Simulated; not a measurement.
Someone meant to run CCSD/6-31G on C₂H₃O (SMILES C[C-]=O), charge -1, singlet, at a GFN2-xTB geometry (a gas-phase anion, which may not be bound at this level).

Input for the program:
Input:
```yaml
crystal:
  periodic: [false, false, false]
  atoms:
    - {symbol: O, position_ang: [1.20222232, 0.35798886, 0.02041500]}
    - {symbol: C, position_ang: [-0.02392463, 0.67055660, -0.01272229]}
    - {symbol: C, position_ang: [-0.96955705, -0.66523219, -0.00962122]}
    - {symbol: H, position_ang: [-0.42231874, -1.62047315, 0.01999328]}
    - {symbol: H, position_ang: [-1.63707983, -0.62162665, 0.85936536]}
    - {symbol: H, position_ang: [-1.59748991, -0.65375760, -0.90861757]}
basis:
  gaussian:
    orbitals: 6-31G
total_charge: -1.5
magnetization: {spin_polarized: false}
correlation: {method: ccsd}
```

It wrote (shortened):

```
Error: invalid value for `total_charge`: a molecule in open space takes a whole number
```

Find the mistake and give the fix.

The charge isn't a whole number. The program stops before any SCF cycle: `Error: invalid value for 'total_charge': a molecule in open space takes a whole number`. Mend: a whole number.
```diff
     orbitals: 6-31G
-total_charge: -1.5
+total_charge: -1
 magnetization: {spin_polarized: false}
```
The mended run converges to -152.49416 Eh.
